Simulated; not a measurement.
Task: The table gives one normalised radial function P(r) = r R(r) of At41+ in [Kr] 4d8 (r in bohr). Method: scalar-relativistic Kohn-Sham, BLYP, spin-polarised, spherical densities, finite nucleus; open shells are filled with parallel spins first (spin-orbit coupling, left out, can overturn this in heavy ions); Fermi nuclear charge, rms radius 5.5391 fm; computed with a radial shooting solver on a logarithmic mesh with Libxc functionals.

r,P
0.001745,0.3592
0.001967,0.3854
0.002218,0.4122
0.002501,0.4391
0.00282,0.4657
0.003179,0.4915
0.003585,0.5156
0.004042,0.5372
0.004557,0.5551
0.005138,0.5680
0.005793,0.5744
0.006531,0.5727
0.007364,0.5609
0.008303,0.5370
0.009362,0.4989
0.01056,0.4447
0.0119,0.3727
0.01342,0.2817
0.01513,0.1713
0.01706,0.0424
0.01923,-0.1027
0.02169,-0.2593
0.02445,-0.4205
0.02757,-0.5764
0.03108,-0.7146
0.03505,-0.8201
0.03951,-0.8764
0.04455,-0.8673
0.05023,-0.7793
0.05664,-0.6044
0.06386,-0.3441
0.072,-0.0127
0.08118,0.3608
0.09153,0.7322
0.1032,1.0452
0.1164,1.2392
0.1312,1.2597
0.1479,1.0724
0.1668,0.6755
0.188,0.1084
0.212,-0.5499
0.239,-1.1929
0.2695,-1.7101
0.3039,-2.0138
0.3426,-2.0640
0.3863,-1.8799
0.4356,-1.5323
0.4911,-1.1175
0.5537,-0.7257
0.6243,-0.4162
0.7039,-0.2087
0.7936,-0.0903
0.8948,-0.0333
1.009,-0.0103
1.138,-0.0026

Which n and l does it have? It may be an empty orbital.

Result: n = 4, l = 0: the number of nodes gives n - l - 1 = 3, the rise at small r (about r^(l+1), flatter next to the nucleus through relativity) gives l, and the extent must fit the shell. The curve is that of 4s up; the table hardly tells the two spins apart. 4s up: eigenvalue -2606.8 eV, 3 radial nodes at r = 0.0177, 0.0723, 0.192 bohr, <r> = 0.339 bohr, 90 % of the charge inside 0.480 bohr.

The run behind this took 0.2 s of wall time on one thread (processor not recorded).
